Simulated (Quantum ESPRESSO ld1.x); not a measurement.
Pu LXXXIII, configuration [Ne] 3s2. Method: Dirac Kohn-Sham, relativistic LDA (MacDonald-Vosko exchange, VWN5 correlation), spin-unpolarised, spherical densities, point nucleus; computed with ld1.x of Quantum ESPRESSO 7.5.

Spin-orbit splittings of the eigenvalues, e(l+1/2) - e(l-1/2), with zeta = 2 splitting/(2l+1) and mean radii in bohr:

shell  occ.  splitting (eV)  zeta (eV)  <r> j=l-1/2  <r> j=l+1/2
2p        6            4321       2880      0.04374      0.05383
3p        0            1202      801.5       0.1230       0.1379

Timing: the calculation behind this took 0.8 s of wall time on one thread (processor not recorded).
